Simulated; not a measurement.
A set of 12 reactions (ligand exchange), with CCSD(T)/CBS values in kJ/mol:

```csv
reaction,ΔE
`BCBS` + `OC(F)Cl` → `BOC(F)Cl` + `CBS`,-109.6
`COB([SiH3])Cl` + `O[SiH2][SeH]` → `O[SiH2][Se][SiH3]` + `COBCl`,-82.8
`[Cl][Hf]([Cl])([Cl])[Cl]` + `C=CC[TeH]` → `C=CC[Te][Hf]([Cl])([Cl])[Cl]` + HCl,29.8
`[SiH3][O][Sc]([Cl])[Cl]` + CH₃OH → `CO[SiH3]` + `[OH][Sc]([Cl])[Cl]`,23.6
`[OH][Al]([Br])[O][SiH3]` + `S[SiH2]S` → `[SiH3]S[SiH2]S` + `[OH][Al]([OH])[Br]`,43.0
`B/N=C\Cl` + `CCN` → `BNCC` + `N=CCl`,-40.7
`C[B](N)[GaH2]` + H–F → `CB(N)F` + `[GaH3]`,-149.8
`OBS[SiH3]` + `C=CS` → `C=CSBO` + `[SiH3]S`,-0.7
`CSC(O)[SiH3]` + `O[SiH2]S` → `[SiH3]O[SiH2]S` + `CSCO`,-130.8
`F/C(S)=C\[SiH3]` + `[SiH3]C1=CN1` → `[SiH3]C1=CN1[SiH3]` + `C=C(F)S`,-14.4
`B[O][GeH2][F]` + `BO` → `BOB` + `[OH][GeH2][F]`,29.4
`OB(O)[Te][SiH3]` + CH₃OH → `COB(O)O` + `[SiH3][TeH]`,-84.4
```

Calculated with an electronic-structure code (gas phase, PBE0-D4/def2-TZVP geometries, no zero-point term in ΔE). CBS: MP2 limit from def2 TZ/QZ plus the TZ coupled-cluster correction, frozen cores. This one scheme is used for every species. Double bonds are as drawn, so ΔE can hold a change between cis and trans. Functionals use def2-TZVPP. B3LYP here is the variant with VWN-RPA as its local correlation; programs differ in this. Elements past krypton have def2 core potentials. For Br, Ga, Ge, Hf, Sc, Se, Te outer-core shells are correlated without core-valence functions, which leaves a few kJ/mol of doubt a bond. Scalar relativity is left out up to krypton. Each species was taken in one conformer, which may not be the lowest.

**Question.** Give the mean, mean absolute and largest difference (level minus CCSD(T)/CBS, kJ/mol) for: PBE-D4, PBE0-D4, B3LYP-D4, B2PLYP, PBE, PBE0, HF/def2-TZVPP, MP2/def2-TZVPP, SCS-MP2/def2-TZVPP, CCSD(T)/def2-TZVPP, HF/def2-QZVPP, MP2/def2-QZVPP, SCS-MP2/def2-QZVPP, HF/CBS(def2). (Estimate.)

**Answer.** The calculation gave: 
```json
{"level": "PBE-D4", "mean": "5.0", "mean absolute": "8.8", "largest": "-17.9"}
{"level": "PBE0-D4", "mean": "2.1", "mean absolute": "5.3", "largest": "-11.8"}
{"level": "B3LYP-D4", "mean": "0.5", "mean absolute": "5.9", "largest": "18.0"}
{"level": "B2PLYP", "mean": "-0.3", "mean absolute": "6.5", "largest": "19.6"}
{"level": "PBE", "mean": "6.0", "mean absolute": "9.5", "largest": "21.6"}
{"level": "PBE0", "mean": "3.0", "mean absolute": "6.4", "largest": "18.3"}
{"level": "HF/def2-TZVPP", "mean": "-4.9", "mean absolute": "19.4", "largest": "55.5"}
{"level": "MP2/def2-TZVPP", "mean": "-3.0", "mean absolute": "4.0", "largest": "-21.8"}
{"level": "SCS-MP2/def2-TZVPP", "mean": "-2.7", "mean absolute": "4.0", "largest": "-11.7"}
{"level": "CCSD(T)/def2-TZVPP", "mean": "-0.7", "mean absolute": "2.7", "largest": "-6.7"}
{"level": "HF/def2-QZVPP", "mean": "-5.0", "mean absolute": "20.3", "largest": "57.0"}
{"level": "MP2/def2-QZVPP", "mean": "-2.6", "mean absolute": "4.0", "largest": "-19.5"}
{"level": "SCS-MP2/def2-QZVPP", "mean": "-2.3", "mean absolute": "3.3", "largest": "-9.0"}
{"level": "HF/CBS(def2)", "mean": "-5.1", "mean absolute": "20.4", "largest": "57.2"}
```

The largest T1 diagnostic in the set is 0.015, for `[OH][Sc]([Cl])[Cl]` (customary mark 0.02).

CCSD(T)/CBS is a level of theory with its own doubt, and the functionals carry their triple-zeta basis error, so these figures describe this set and don't rank the functionals.

Wall-clock times of runs on species here (2 to 13 atoms): PBE-D4/def2-TZVPP single point (47 runs), 0.2 to 10 s each on 2 to 4 threads, plus one NVIDIA H100 GPU for one of the runs; PBE0-D4/def2-TZVPP single point (47 runs), 0.15 to 9.6 s each on 2 to 4 threads, plus one NVIDIA H100 GPU for one of the runs; MP2/def2-QZVPP single point (38 runs), 3.2 to 55 s each on 2 to 4 threads, plus one NVIDIA H100 GPU for one of the runs; PBE0-D4/def2-TZVP relaxation (46 runs), 0.65 s to 5.3 min each on 2 to 4 threads, plus one NVIDIA H100 GPU for one of the runs; CCSD(T)/def2-TZVPP single point (47 runs), 0.25 s to 6.2 min each on 2 to 4 threads, plus one NVIDIA H100 GPU for 3 of the runs; PBE0-D4/def2-TZVP vibrational analysis (41 runs), 1.2 s to 5.5 min each on 2 to 4 threads, plus one NVIDIA H100 GPU for one of the runs. They ran on various AMD EPYC, Arm Neoverse and Intel Xeon processors (where recorded). Some hosts and some GPUs were shared with other jobs. The program was a development build.
